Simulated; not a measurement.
All-electron atom: the aluminium ion Al11+ in 1s1 2s1 (not the ground configuration).

Method: scalar-relativistic Kohn-Sham, TASK exchange with Perdew-Wang LDA correlation, spin-polarised, spherical densities, finite nucleus; open shells are filled with parallel spins first; meta-GGA in the generalised Kohn-Sham scheme; Fermi nuclear charge, rms radius 3.061 fm; computed with a radial shooting solver on a logarithmic mesh with Libxc functionals.

Energy parts (eV):
total: -2813.260
kinetic: 2823.850
electron-nucleus: -5703.325
Hartree: 207.132
exchange-correlation: -140.917

Orbitals (lengths in bohr, moments of r in powers of bohr):
orbital  occ.  eigenvalue (eV)      <r^4>
1s up       1        -2163.359  0.0008037
2s up       1        -493.3144     0.1202

The highest occupied level is 2s up at -493.31 eV. Spin moment in Bohr magnetons: 2. The spin density at the nucleus is 832.7 e/bohr^3 (1s 750.9, 2s 81.8). Summed over all electrons, <r^2> = 0.2887 bohr^2, which gives a Langevin (diamagnetic) susceptibility term of -0.229 x 10^-6 cm^3/mol. The density falls to 0.001 e/bohr^3 at r = 1.21 bohr. The electron density at the nucleus is 832.7 e/bohr^3 (large components only).

Time and hardware: the run behind this took 0.07 s (wall time) on one thread (processor not recorded).
